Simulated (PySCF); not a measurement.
Al2Cl4H2, neutral, multiplicity 1. Atoms are numbered in the order given.

```xyz
8

Al     0.0000     0.0000     1.2821
Al     0.0000     0.0000    -1.2821
H     -1.1563     0.0000     0.0000
Cl     0.0000     1.8493     2.2559
Cl     0.0000    -1.8493     2.2559
H      1.1563     0.0000     0.0000
Cl     0.0000     1.8493    -2.2559
Cl     0.0000    -1.8493    -2.2559
```
Charge 0, spin multiplicity 1.

Geometry: B3LYP-D3(BJ)/def2-SVP. The isomer is the one that the SMILES or the coordinates give; other isomers of the formula were not compared.

Calculation: PBE0/pcSseg-1 in PySCF.

GIAO shieldings, no solvent; atoms alike by connectivity are averaged. δ = σ(ref) − σ: ¹H against TMS (σ = 31.56 ppm); ³⁵Cl against HCl (σ = 945.9 ppm), references at their B3LYP-D3(BJ)/def2-TZVP geometries, non-relativistic (without spin–orbit terms, shifts of atoms bonded to Cl or Br come out too high).

```csv
nucleus,atoms,count,δ (ppm)
¹H,"H3, H6",2,4.74
³⁵Cl,"Cl4, Cl5, Cl7, Cl8",4,-36.9
```
